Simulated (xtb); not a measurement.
C8MgO8 (charge 0, multiplicity 1), GFN2-xTB in xtb. The run did not converge; its last values are not results.

```
xtb start.xyz --ohess tight --gfn 2 --chrg 0 --uhf 0 --iterations 400

# start.xyz
17

Mg     0.021000    -0.025500     0.003000
C      1.954900    -0.004500     1.466700
O      2.852400    -0.002300     2.144200
C      0.033800     1.962300     1.465300
O     -0.002300     2.865300     2.142300
C     -1.963300     0.004800     1.466400
O     -2.861900    -0.002000     2.153100
C      0.016000    -1.954500     1.463800
O     -0.001300    -2.866600     2.172200
C      1.383800     1.383500    -1.461200
O      2.022500     2.027900    -2.146400
C     -1.379600     1.386900    -1.464500
O     -2.058500     2.041000    -2.164800
C     -1.402100    -1.383200    -1.464200
O     -2.034700    -2.041600    -2.154900
C      1.386000    -1.371900    -1.463700
O      2.033300    -2.019700    -2.157200
```

The last lines of the output:

```
        40        2.0000           -0.6185067             -16.8304
        41        2.0000           -0.5593965             -15.2220 (HOMO)
        42                         -0.4409349             -11.9984 (LUMO)
        43                         -0.4375229             -11.9056
        44                         -0.4102657             -11.1639
        45                         -0.4076094             -11.0916
        46                         -0.4008950             -10.9089
       ...                                ...                  ...
        73                          3.5198947              95.7812
      -------------------------------------------------------------
                  HL-Gap            0.1184616 Eh            3.2235 eV
             Fermi-level           -0.5001657 Eh          -13.6102 eV


         :::::::::::::::::::::::::::::::::::::::::::::::::::::
         ::                     SUMMARY                     ::
         :::::::::::::::::::::::::::::::::::::::::::::::::::::
         :: total energy             -64.454401159037 Eh    ::
         :: gradient norm              1.643526658134 Eh/a0 ::
         :: HOMO-LUMO gap              3.223503755393 eV    ::
         ::.................................................::
         :: SCC energy               -64.951650646771 Eh    ::
         :: -> isotropic ES          -20.136286900833 Eh    ::
         :: -> anisotropic ES          0.086793693854 Eh    ::
         :: -> anisotropic XC         -0.008086883593 Eh    ::
         :: -> dispersion             -0.030314437700 Eh    ::
         :: repulsion energy           0.497249487734 Eh    ::
         :: add. restraining           0.000000000000 Eh    ::
         :: total charge              -0.000000000000 e     ::
         :::::::::::::::::::::::::::::::::::::::::::::::::::::

last geometry written to: xtblast.xyz

########################################################################
[ERROR] Program stopped due to fatal error
-7- Geometry optimization failed
-6- xtb_geoopt: Trying to recover from failed geometry optimization
-5- xtb_geoopt: Geometry optimization did not converge
-4- optimizer_ancopt: Could not relax/optimize structure
-3- optimizer_relax: SCF not converged, aborting...
-2- xtb_calculator_singlepoint: Electronic structure method terminated
-1- scf: Self consistent charge iterator did not converge
########################################################################
```
